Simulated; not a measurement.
Species: neutral livermorium. Configuration: [Rn] 5f14 6d10 7s2 7p4 (a chosen configuration; the ground configuration is not known).

All-electron calculation, Dirac Kohn-Sham, PBE, spin-unpolarised, spherical densities, finite nucleus; open shells fill j = l - 1/2 first; Fermi nuclear charge, rms radius 6.12 fm (estimated from 0.836 A^(1/3) + 0.57 fm). Program: a radial shooting solver on a logarithmic mesh with Libxc functionals.

Energy parts (hartree):
part                        energy
total                  -52239.4083
kinetic                 77911.8276
electron-nucleus      -147743.4250
Hartree                 18349.1800
exchange-correlation     -756.9910

Orbitals (lengths in bohr, moments of r in powers of bohr; r(max) is where P^2 peaks):
orbital  occ.  eigenvalue (hartree)   <1/r>       <r>    r(max)
1s1/2       2             -7753.343   204.4  0.009155  0.004763
2s1/2       2             -1604.049   55.60   0.03748   0.03223
2p1/2       2             -1569.976   57.02   0.02864   0.02033
2p3/2       4             -1080.532   30.00   0.04281   0.03314
3s1/2       2             -433.6186   19.22    0.1000   0.09351
3p1/2       2             -415.5092   19.46   0.09192   0.08446
3p3/2       4             -296.4207   12.29    0.1172    0.1091
3d3/2       4             -266.6751   12.19   0.09964   0.08220
3d5/2       6             -247.3276   11.21    0.1063   0.08808
4s1/2       2             -126.2972   8.117    0.2148    0.2075
4p1/2       2             -117.0889   8.097    0.2096    0.2012
4p3/2       4             -82.75301   5.671    0.2552    0.2460
4d3/2       4             -68.16073   5.504    0.2462    0.2320
4d5/2       6             -62.85075   5.154    0.2579    0.2431
4f5/2       6             -43.75800   4.946    0.2368    0.1977
4f7/2       8             -42.17741   4.816    0.2423    0.2024
5s1/2       2             -34.10709   3.751    0.4225    0.4117
5p1/2       2             -29.86102   3.667    0.4271    0.4135
5p3/2       4             -19.77587   2.730    0.5146    0.4963
5d3/2       4             -13.52190   2.532    0.5396    0.5098
5d5/2       6             -12.13343   2.387    0.5646    0.5322
5f5/2       6              -4.66757   2.045    0.6346    0.5619
5f7/2       8              -4.35423   1.991    0.6494    0.5736
6s1/2       2              -6.87547   1.701    0.8447    0.8033
6p1/2       2              -5.25273   1.598    0.8906    0.8357
6p3/2       4              -2.95019   1.196     1.109     1.023
6d3/2       4              -1.02756  0.9574     1.364     1.182
6d5/2       6              -0.82405  0.8889     1.459     1.250
7s1/2       2              -0.73817  0.6607     1.982     1.753
7p1/2       2              -0.35742  0.5476     2.369     1.993
7p3/2       2              -0.13166  0.3651     3.458     2.754

The highest occupied level is 7p3/2 at -3.583 eV. Summed over all electrons, <r^2> = 95.90 bohr^2, which gives a Langevin (diamagnetic) susceptibility term of -76 x 10^-6 cm^3/mol. The electron density at the nucleus is 5.052e+07 e/bohr^3.

The calculation behind this took 4.8 s (wall time) on one thread (processor not recorded).
